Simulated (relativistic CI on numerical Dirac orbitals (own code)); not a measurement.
## Energy levels of Lr

Computed by Dirac-Coulomb-Breit CI, separate exchange-only KLI orbitals for each configuration, model QED (radiative potential, 1s self-energy scaled to tabulated hydrogen-like ionisation energies), valence Slater integrals scaled by 0.85, P86 correlation energy added to each configuration (own radial code, finite nucleus).

CI space (outside the closed core [Rn] 5f14): 7s²7p, 7s²6d, 7s²7d, 7s²8s, 7s6d², 7s7p², 7s²9s, 7s²8p, 7s²9p, 7s²8d, 7s²10s, 7s7p6d, 7s²7f, 7s²5g, 7s²10p, 7s²9d, 7s²8f, 7s²10d, 7s6d7d, 7p6d², 6d³, 6d²7d, 6d²8s, 6d²9s, 6d²8p. Double excitations out of closed p, d and f shells are left out; levels of such configurations are missing from the list, as are those of other unlisted configurations, and high levels can miss mixing partners.

The lowest level is 7s²7p ²P°1/2, with 90 % of that term; Hund's rules for 7s²7p give ²P° with J = 1/2, in agreement.

```tsv
No.	Configuration	Term	J	E (cm⁻¹)	%	Next component (%)	Landé g
1	7s²7p	²P°	1/2	0.0	90	7 7s7p6d ²P°	0.663
2	7s²6d	²D	3/2	4790.9	94	2 7s6d² ²D	0.800
3	7s²6d	²D	5/2	6898.8	93	2 7s6d² ²D	1.201
4	7s²7p	²P°	3/2	8473.9	91	6 7s7p6d ²P°	1.334
5	7s7p6d	⁴F°	3/2	19294.0	87	10 ²D°	0.464
6	7s7p6d	⁴F°	5/2	21578.4	83	9 ²D°	1.056
7	7s²8s	²S	1/2	21858.4	65	18 7s7p² ⁴P	2.160
8	7s7p²	⁴P	1/2	23381.6	43	32 7s²8s ²S	2.382
9	7s7p6d	⁴F°	7/2	25269.2	90	8 ⁴D°	1.250
10	7s7p6d	⁴P°	5/2	25951.6	42	31 ²D°	1.391
11	7s7p6d	⁴D°	1/2	26335.4	85	7 7s²8p ²P°	0.175
12	7s7p6d	⁴D°	3/2	26537.3	68	18 ⁴P°	1.290
13	7s7p²	⁴P	3/2	26630.2	50	39 7s6d² ⁴P	1.602
14	7s6d²	⁴F	3/2	26879.5	91	4 7s7p² ⁴P	0.512
15	7s6d²	⁴F	5/2	27388.3	97	1 ²D	1.033
16	7s6d²	⁴F	7/2	28219.3	99	1 7s6d7d ⁴F	1.237
17	7s²8p	²P°	1/2	28481.0	88	8 7s7p6d ⁴D°	0.611
18	7s7p6d	²D°	3/2	28561.0	64	12 ⁴F°	0.879
19	7s7p6d	⁴D°	5/2	28921.5	57	23 ²D°	1.261
20	7s6d²	⁴P	5/2	28962.9	45	28 7s7p² ⁴P	1.489
21	7s6d²	⁴F	9/2	29392.7	97	2 7s6d7d ⁴F	1.332
22	7s²8p	²P°	3/2	29559.9	88	6 7s7p6d ⁴D°	1.315
23	7s7p6d	⁴F°	9/2	29947.5	100		1.334
24	7s²7d	²D	3/2	30327.7	92	2 6d²7d ²D	0.805
25	7s7p6d	⁴P°	1/2	30531.5	95	4 ⁴D°	2.548
26	7s²7d	²D	5/2	30777.4	88	7 7s6d² ⁴P	1.236
27	7s7p6d	⁴P°	3/2	30976.9	71	12 ⁴D°	1.544
28	7s7p6d	⁴D°	7/2	31163.9	87	8 ⁴F°	1.400
29	7s7p6d	⁴P°	5/2	31990.7	48	19 ²F°	1.342
30	7s²9s	²S	1/2	32648.3	92	2 6d²9s ²S	2.013
31	7s6d²	²D	3/2	32744.0	61	22 7s7p² ²D	0.843
32	7s6d²	²D	5/2	34267.9	60	17 ⁴P	1.269
33	7s7p6d	²F°	5/2	34875.1	56	23 ²D°	1.012
34	7s6d²	⁴P	1/2	35021.9	45	15 7s7p² ²S	2.075
35	7s²9p	²P°	1/2	36529.2	96	3 7s7p6d ²P°	0.666
36	7s²9p	²P°	3/2	36998.7	89	4 7s7p6d ²D°	1.307
37	7s6d²	⁴P	3/2	37449.2	38	31 7s²8d ²D	1.428
38	7s6d²	²P	1/2	37519.3	28	25 ⁴P	1.782
39	7s²8d	²D	3/2	37589.4	68	17 7s6d² ⁴P	1.092
40	7s²8d	²D	5/2	37663.6	97	2 7s6d² ²D	1.200
41	7s6d²	²G	7/2	37674.0	91	5 ²F	0.904
42	7s7p6d	²D°	3/2	37777.6	58	19 ²P°	0.964
43	7s6d²	²G	9/2	37924.2	96	2 6d³ ²G	1.114
44	7s²10s	²S	1/2	38439.8	93	4 7s6d² ²P	1.940
45	7s6d²	²F	5/2	38688.1	91	3 6d³ ²F	0.885
```

Energies count from the lowest computed level; ° marks odd parity.

The mean weight of the leading LS term, summed over parents, in these 45 levels is 77 %, and that of the leading jj configuration (from the same eigenvectors) 70 %.

Correlation outside the listed configurations is missing or only estimated: errors of thousands of cm⁻¹ between configurations and terms are usual at this charge. Rates and lifetimes follow the computed energies and can be off by large factors. The fine structure of a lone outer electron comes out too small, for d and f at times inverted, and misplaced configurations move strength between like terms.

LS names give the leading component of a level, which can be under half, so a name can repeat, a term be missing and a line seem to break the LS rules.

The run behind this took 4.7 s on one thread of Arm Neoverse V1. The host was shared, so the time is rough.
